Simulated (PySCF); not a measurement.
# Identify the compound

Molecular formula: C₇H₁₁FOSi. Simulated spectra:

$^{1}$H NMR (400 MHz, computed): δ 7.22 (m, 1H), 7.10 (m, 1H), 6.17 (d, 1H), 6.08 (br s, 1H), 5.84 (d, 1H), 5.59 (br s, 1H), 4.73 (q, 2H), 0.14 (t, 3H).

$^{13}$C{$^{1}$H} NMR (computed): δ 148.0 (C), 147.8 (CH), 145.2 (CH), 142.3 (CH), 135.6 (CH2), 126.5 (CH), -6.2 (CH3).

- NMR shieldings at PBE0/pcSseg-1/GIAO
- geometry: GFN2-xTB
- program: PySCF
- fast rotation and ring inversion assumed for equivalent nuclei, no relativistic terms, in vacuum, a single conformation

Chemical shifts δ = σref − σ; TMS for $^{1}$H (σref 31.72) and $^{13}$C (σref 186.93), all at this level.

Question: Which of these isomers gave the spectra?
A. C=C(/C=C\O/C=C/F)[SiH2]C
B. CO[Si@H]1CC(C2CC2)=C1F
C. C=C(C)C1=C(F)[Si@@H](OC)C1
D. C=C(C)[C@@H]1C(=C)[C@@H]1O[SiH2]F

Answer: A. 

- The formula gives 3 degrees of unsaturation (no ring in the answer).
- 7 carbon signals for 7 carbons: no two carbons are equivalent.
- Carbon types of the structure: 1 × C, 4 × CH, 1 × CH2, 1 × CH3, leaving 2 H on heteroatoms.
- δC 148.0: fully substituted alkene carbon; an sp2 carbon of a C=C bond.
- δC 147.8, 126.5: β carbon of an enol-ether or enamine type C=C.
- δC 145.2, 142.3: alkene carbon bearing oxygen; an sp2 carbon further deshielded by the attached heteroatom.
- δC 135.6: terminal =CH2 carbon; the olefinic region.
- δH 6.08, 5.59: hydrogen on a terminal =CH2 carbon; a vinylic proton, deshielded by the sp2 carbon and the C=C anisotropy.

The others: C=C(C)[C@@H]1C(=C)[C@@H]1O[SiH2]F would give 9 signals for carbon-bound and other non-exchanging H, not 8; C=C(C)C1=C(F)[Si@@H](OC)C1 would give 7 signals for carbon-bound and other non-exchanging H, not 8; CO[Si@H]1CC(C2CC2)=C1F would give 9 signals for carbon-bound and other non-exchanging H, not 8.

Splittings by $^{19}$F in the carbon and heteronuclear signals aren't shown, as no couplings were computed. Shifts are as computed. Against solution values, carbons near 30 ppm lie about +3 ppm off and those near 130 ppm about +5 ppm. Of 1211 compounds with measured shifts, 218 miss one by over three times the rms of a fit or turn the order of signals round; such compounds aren't used in these exercises. Multiplicities follow the n + 1 count of equivalent neighbours, as no J values were calculated; m marks all less simple cases, F and P coupling included.

Cost: 4 timed runs behind this (PBE0/pcSseg-1 NMR shielding; inputs of 21 atoms) took 70 s to 1.9 min of wall time each, on one thread of various Arm Neoverse and Intel Xeon processors. The hosts were shared with other jobs.
